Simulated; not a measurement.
Results of a calculation; reference values are marked as such.
Ionisation of the americium ion Am+, [Rn] 5f7 7s1, to [Rn] 5f7 as the strength of local exchange is varied. Level of theory: scalar-relativistic Kohn-Sham, Slater X-alpha exchange (alpha = 2/3 is LDA exchange), no correlation, spin-polarised, spherical densities, finite nucleus; open shells are filled with parallel spins first (spin-orbit coupling, left out, can overturn this in heavy ions); Fermi nuclear charge, rms radius 5.9048 fm (a radial shooting solver on a logarithmic mesh with Libxc functionals).

alpha,E(Am+) (hartree),exchange (hartree),IE (eV),-e of the level emptied (eV),<r> of it (bohr)
0.609,-30299.7289,-433.6873,11.464,8.759 (7s),3.743
0.626,-30311.9412,-445.9840,11.564,8.861 (7s),3.729
0.667,-30341.4159,-475.6827,11.806,9.113 (7s),3.694
0.759,-30407.6645,-542.5389,12.362,9.696 (7s),3.618
0.848,-30471.8976,-607.4978,12.915,10.282 (7s),3.547
0.9,-30509.4928,-645.5797,13.245,10.633 (7s),3.507
0.989,-30573.9507,-710.9779,13.820,11.249 (7s),3.440
1.002,-30583.3777,-720.5536,13.905,11.340 (7s),3.431

NIST Atomic Spectra Database: 11.7 +/- 0.4 eV (semi-empirical). The Delta-SCF value meets it near alpha = 0.65. Open shells are spherical and high-spin; term and fine-structure splittings are not resolved. Spin-orbit splitting is averaged out at the scalar-relativistic level.

Run times: 16 timed runs behind this took 0.32 to 0.36 s of wall time each (median 0.35 s), on one thread (processor not recorded).
